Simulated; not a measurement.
Excited configurations of Pa LIII: one electron is placed in a higher orbital outside [Kr] 4d2. The ground configuration is [Kr] 4d3. Calculated with a radial shooting solver on a logarithmic mesh with Libxc functionals: scalar-relativistic Kohn-Sham, PBEsol, spin-polarised, spherical densities, finite nucleus; open shells are filled with parallel spins first (spin-orbit coupling, left out, can overturn this in heavy ions); Fermi nuclear charge, rms radius 5.6995 fm. Excitation = E - E(ground); binding = E(ion) - E, where the ion is the core of charge +53; n* = 53/sqrt(2 binding) in atomic units. These energies are relativistic, and a one-electron ion of charge +53 with no core already has n* below n in this formula (scalar-relativistic equation, point nucleus: 4f 3.993, 5s 4.934, 5p 4.961, 5f 4.990, 6s 5.932, 6p 5.959, 7s 6.930, 7p 6.958, 7d 6.978). The quantum defect is therefore taken as that value minus n*, so that it holds no relativistic shift of the bare ion.

| outer orbital | excitation (eV) | binding (eV) | n* | quantum defect | eigenvalue (eV) | <r> (bohr) |
|---|---|---|---|---|---|---|
| 4f | 296.00 | 2722.7 | 3.747 | 0.246 | -2683.4 | 0.2853 |
| 5s | 882.90 | 2135.8 | 4.230 | 0.703 | -2116.2 | 0.5107 |
| 5p | 1046.3 | 1972.4 | 4.402 | 0.559 | -1954.0 | 0.5351 |
| 5f | 1336.6 | 1682.2 | 4.767 | 0.223 | -1662.4 | 0.5300 |
| 6s | 1623.0 | 1395.7 | 5.233 | 0.699 | -1384.6 | 0.7795 |
| 6p | 1710.7 | 1308.0 | 5.405 | 0.554 | -1297.4 | 0.8137 |
| 7s | 2034.6 | 984.08 | 6.232 | 0.698 | -976.18 | 1.103 |
| 7p | 2087.3 | 931.40 | 6.406 | 0.552 | -924.07 | 1.148 |
| 7d | 2138.8 | 879.88 | 6.591 | 0.387 | -872.70 | 1.178 |

The Delta-SCF ionisation energy is 3018.7 eV (NIST Atomic Spectra Database: 3040 eV, theoretical). Self-interaction in the functional shifts the binding energies and quantum defects, so they are the method's values and not measured ones. Open shells are spherical and high-spin; term and fine-structure splittings are not resolved. Spin-orbit splitting is averaged out at the scalar-relativistic level.

Timing: 11 timed runs behind this took 0.23 to 0.26 s of wall time each (median 0.25 s), on one thread (processor not recorded).
